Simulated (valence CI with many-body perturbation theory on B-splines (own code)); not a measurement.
# E1 transitions of Bh⁷⁴⁺

Computed by valence CI with perturbative core correlation (CI+MBPT): five valence electrons over a frozen Dirac-Fock core [Ar] 3d10, radial functions for each j: 11 s, 11 p, 10 d, 8 f, 5 g, 2 h, with the one-electron correlation potential Σ1, the two-electron term Σ2, the three-electron term Σ3, Breit, model QED; selected CI, second order for the rest, scaled by the run's own slope (own B-spline code, finite nucleus).

The last digits are not significant, and no measured levels were compared; by estimate large intervals hold to a few tenths of a per cent, small ones and those within an open d or f shell to about a per cent. Among the levels kept, up to 2200 cm⁻¹ of a level comes from second order outside the variational space, and about a tenth of that is noise between levels of different J, which matters for small intervals.

Lines 201 to 250 of 580 in falling wavelength, among levels below 1967.5 eV, chosen from the strongest by gf and those to the six lowest levels. Wavelengths and rates use the calculated energies. Electric multipoles are in the length gauge, E1 and E2 with the static RPA response of the core. Weak lines are less certain than strong ones. Lines between different terms over intervals too small for the method are left out, as are lines whose strength nearly cancels. Where a level lies close to another of its J and parity, the split of strength between their lines is uncertain. The highest levels of a list are the least certain.

Levels are named by their leading jj configuration (3d3/2^4 stands for four electrons in 3d with j = 3/2), which in mixed levels can hold well under half, so a name can repeat and another be missing. Letters in brackets count levels of one name in rising energy.

```csv
λ vac (nm),Upper,Lower,A (s⁻¹),S (a.u.)
2.960,(4s^2 4p1/2 4d5/2 4f7/2) J=7/2 [a],(4s^2 4p1/2 4p3/2 4f7/2) J=7/2 [a],7.23e+11,7.40e-02
2.956,(4s^2 4p1/2 4d5/2 4f5/2) J=7/2 [b],(4s^2 4p1/2 4d3/2 4d5/2) J=5/2 [b],1.76e+12,1.79e-01
2.955,(4s 4p1/2^2 4d3/2 4d5/2) J=1/2,(4s 4p1/2^2 4p3/2 4d3/2) J=1/2 [b],6.49e+11,1.65e-02
2.954,(4s^2 4p1/2 4p3/2 4f5/2) J=5/2 [b],(4s^2 4p1/2 4p3/2 4d3/2) J=5/2 [b],3.77e+11,2.88e-02
2.954,(4s^2 4p1/2 4d5/2 4f5/2) J=11/2,(4s^2 4p1/2 4p3/2 4f5/2) J=9/2,2.55e+12,3.90e-01
2.954,(4s 4p1/2^2 4d3/2 4d5/2) J=9/2,(4s 4p1/2^2 4p3/2 4d3/2) J=7/2,2.34e+11,2.98e-02
2.952,(4s 4p1/2^2 4p3/2 4f5/2) J=1/2,(4s 4p1/2^2 4p3/2 4d3/2) J=1/2 [b],5.46e+11,1.39e-02
2.950,(4s 4p1/2^2 4d5/2^2) J=3/2,(4s 4p1/2^2 4p3/2 4d5/2) J=1/2,9.22e+11,4.67e-02
2.948,(4s^2 4p1/2 4d5/2^2) J=5/2,(4s^2 4p1/2 4p3/2 4d5/2) J=7/2 [b],4.32e+11,3.28e-02
2.946,(4s^2 4p1/2 4d5/2 4f5/2) J=3/2 [b],(4s^2 4p1/2 4p3/2 4f5/2) J=1/2,2.79e+11,1.41e-02
2.943,(4s 4p1/2^2 4d5/2^2) J=9/2,(4s 4p1/2^2 4p3/2 4d5/2) J=7/2 [a],1.69e+12,2.13e-01
2.941,(4s 4p1/2^2 4d3/2 4d5/2) J=3/2 [b],(4s 4p1/2^2 4p3/2 4d3/2) J=3/2 [b],4.80e+11,2.41e-02
2.940,(4s^2 4p1/2 4d5/2 4f7/2) J=9/2 [a],(4s^2 4p1/2 4p3/2 4f7/2) J=7/2 [a],3.08e+11,3.86e-02
2.937,(4s^2 4p1/2 4p3/2 4d5/2) J=5/2 [a],(4s^2 4p1/2 4p3/2^2) J=5/2,5.79e+11,4.34e-02
2.936,(4s^2 4p1/2 4d5/2^2) J=3/2,(4s^2 4p1/2 4p3/2 4d5/2) J=5/2 [b],2.82e+11,1.41e-02
2.935,(4s^2 4p1/2 4d5/2 4f5/2) J=3/2 [b],(4s^2 4p1/2 4d3/2 4d5/2) J=5/2 [b],2.76e+11,1.38e-02
2.931,(4s^2 4p1/2 4d5/2 4f7/2) J=5/2 [b],(4s^2 4p1/2 4p3/2 4f7/2) J=3/2,2.15e+11,1.60e-02
2.928,(4s 4p1/2^2 4d3/2 4d5/2) J=7/2 [a],(4s 4p1/2^2 4p3/2 4d3/2) J=5/2 [a],5.20e+11,5.15e-02
2.927,(4s^2 4p1/2 4d3/2 4d5/2) J=7/2 [a],(4s^2 4p1/2 4p3/2 4d3/2) J=5/2 [a],4.75e+11,4.71e-02
2.925,(4s^2 4p1/2 4p3/2 4d5/2) J=3/2 [a],(4s^2 4p1/2 4p3/2^2) J=3/2,1.06e+12,5.25e-02
2.921,(4s^2 4p1/2 4d5/2 4f7/2) J=9/2 [a],(4s^2 4p1/2 4p3/2 4f7/2) J=9/2 [a],9.99e+10,1.23e-02
2.921,(4s 4p1/2^2 4d5/2^2) J=1/2,(4s 4p1/2^2 4p3/2 4d5/2) J=3/2 [b],1.94e+12,4.78e-02
2.920,(4s 4p1/2^2 4p3/2 4d5/2) J=5/2 [a],(4s 4p1/2^2 4p3/2^2) J=5/2,1.14e+12,8.42e-02
2.919,(4s^2 4p1/2 4d3/2 4d5/2) J=5/2 [a],(4s^2 4p1/2 4p3/2 4d3/2) J=3/2 [a],3.95e+11,2.91e-02
2.918,(4s^2 4p1/2 4d5/2 4f7/2) J=7/2 [b],(4s^2 4p1/2 4p3/2 4f7/2) J=5/2 [b],2.26e+11,2.22e-02
2.915,(4s 4p1/2^2 4d3/2 4d5/2) J=5/2 [a],(4s 4p1/2^2 4p3/2 4d3/2) J=3/2 [a],6.22e+11,4.56e-02
2.913,(4s^2 4p1/2 4d5/2 4f5/2) J=9/2 [a],(4s^2 4p1/2 4p3/2 4f5/2) J=7/2 [a],1.83e+12,2.23e-01
2.909,(4s 4p1/2^2 4d3/2 4d5/2) J=5/2 [a],(4s 4p1/2^2 4p3/2 4d3/2) J=5/2 [a],3.94e+11,2.87e-02
2.909,(4s^2 4p1/2 4p3/2 4d5/2) J=5/2 [b],(4s^2 4p1/2^2 4f5/2) J=5/2,1.54e+11,1.12e-02
2.907,(4s^2 4p1/2 4d5/2 4f5/2) J=7/2 [a],(4s^2 4p1/2 4p3/2 4f5/2) J=7/2 [a],4.84e+11,4.69e-02
2.907,(4s^2 4p1/2 4d5/2 4f5/2) J=5/2 [a],(4s^2 4p1/2 4p3/2 4f5/2) J=3/2 [a],5.64e+11,4.11e-02
2.907,(4s^2 4p1/2 4d3/2 4d5/2) J=5/2 [a],(4s^2 4p1/2 4p3/2 4d3/2) J=5/2 [a],8.33e+11,6.06e-02
2.907,(4s^2 4p1/2 4d5/2 4f5/2) J=7/2 [a],(4s^2 4p1/2 4p3/2 4f5/2) J=5/2 [a],1.30e+12,1.26e-01
2.905,(4s 4p1/2^2 4d5/2^2) J=5/2,(4s 4p1/2^2 4p3/2 4d5/2) J=3/2 [a],3.95e+11,2.87e-02
2.905,(4s^2 4p1/2 4d5/2 4f5/2) J=1/2 [b],(4s^2 4p1/2 4p3/2 4f5/2) J=3/2 [c],8.68e+11,2.10e-02
2.905,(4s 4p1/2^2 4p3/2 4d5/2) J=1/2,(4s 4p1/2^2 4p3/2^2) J=1/2,1.75e+12,4.22e-02
2.903,(4s^2 4p1/2 4p3/2 4d5/2) J=5/2 [a],(4s^2 4p1/2 4p3/2^2) J=3/2,3.10e+11,2.24e-02
2.902,(4s^2 4p1/2^2 4d5/2) J=5/2,(4s^2 4p1/2^2 4p3/2) J=3/2,1.63e+12,1.18e-01
2.901,(4s^2 4p1/2 4d3/2 4d5/2) J=3/2 [b],(4s^2 4p1/2 4p3/2 4d3/2) J=1/2 [b],6.31e+11,3.04e-02
2.899,(4s^2 4p1/2 4d5/2 4f7/2) J=5/2 [a],(4s^2 4p1/2 4p3/2 4f7/2) J=7/2 [b],3.73e+11,2.70e-02
2.898,(4s^2 4p3/2^2 4d5/2) J=3/2,(4s^2 4p1/2 4p3/2 4f5/2) J=3/2 [c],6.99e+11,3.36e-02
2.898,(4s 4p1/2^2 4d5/2^2) J=1/2,(4s 4p1/2^2 4p3/2 4d5/2) J=1/2,9.91e+11,2.38e-02
2.897,(4s^2 4p1/2 4d5/2 4f5/2) J=5/2 [a],(4s^2 4p1/2 4p3/2 4f5/2) J=7/2 [a],3.30e+11,2.37e-02
2.896,(4s^2 4p1/2 4d5/2^2) J=1/2,(4s^2 4p1/2 4p3/2 4d5/2) J=1/2,1.05e+12,2.51e-02
2.896,(4s^2 4p1/2 4d5/2 4f5/2) J=5/2 [a],(4s^2 4p1/2 4p3/2 4f5/2) J=5/2 [a],5.17e+11,3.72e-02
2.894,(4s^2 4p1/2 4d3/2 4d5/2) J=3/2 [b],(4s^2 4p1/2 4p3/2 4d3/2) J=3/2 [b],6.41e+11,3.07e-02
2.887,(4s^2 4p1/2 4p3/2 4d5/2) J=3/2 [b],(4s^2 4p1/2 4p3/2^2) J=1/2,1.65e+12,7.85e-02
2.887,(4s 4p1/2^2 4d5/2^2) J=5/2,(4s 4p1/2^2 4p3/2 4d5/2) J=7/2 [a],2.49e+11,1.77e-02
2.886,(4s^2 4p1/2 4p3/2 4d5/2) J=7/2 [b],(4s^2 4p1/2^2 4f5/2) J=5/2,9.05e+11,8.60e-02
2.885,(4s^2 4p1/2 4d5/2 4f5/2) J=1/2 [b],(4s^2 4p1/2 4p3/2 4f5/2) J=1/2,1.32e+12,3.13e-02
```

Timing: the run behind this took 3.5 min on one thread of Intel Xeon 6975P-C (Granite Rapids). The host was shared with other jobs, which can slow a run.
